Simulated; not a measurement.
NbCpOF2 (C5H5F2NbO). Charge 0, multiplicity 1. Geometry PBE0-D4/def2-SVP; atoms count from 1.

```xyz
14

Nb    1.1543   -0.2036   -0.7378
C    -1.1639    0.8140   -0.3770
C    -0.3257    1.2303    0.6805
C     0.0769    0.0786    1.4091
C    -0.5132   -1.0535    0.7932
C    -1.2660   -0.5971   -0.3199
H    -1.6005    1.4565   -1.1413
H    -0.0111    2.2534    0.8839
H     0.7336    0.0611    2.2784
H    -0.3841   -2.0890    1.1054
H    -1.8105   -1.2276   -1.0222
O     2.2982   -1.2839   -0.1062
F     2.0749    1.4157   -0.9950
F     0.7369   -0.8549   -2.4511
```

In the def2 sets Nb takes a core potential; there is no spin–orbit coupling.

Question: Estimate the Mulliken populations from the PBE0/def2-TZVP orbitals of the program.

Answer: 
```
atom  charge (e)  d electrons
 Nb1        1.52         2.74
  C2       -0.16            –
  C3       -0.16            –
  C4       -0.19            –
  C5       -0.18            –
  C6       -0.17            –
  H7        0.15            –
  H8        0.15            –
  H9        0.16            –
 H10        0.16            –
 H11        0.16            –
 O12       -0.54            –
 F13       -0.45            –
 F14       -0.46            –
```
Mulliken values depend strongly on the basis.

Question: And the Mayer bond orders between heavy atoms (over 0.3)?

Answer: Nb1–C4 0.32 (2.42 Å); Nb1–C5 0.31 (2.42 Å); Nb1–O12 2.05 (1.70 Å); Nb1–F13 0.86 (1.88 Å); Nb1–F14 0.86 (1.88 Å); C2–C3 1.31 (1.41 Å); C2–C6 1.28 (1.42 Å); C3–C4 1.26 (1.42 Å); C4–C5 1.25 (1.42 Å); C5–C6 1.27 (1.42 Å).
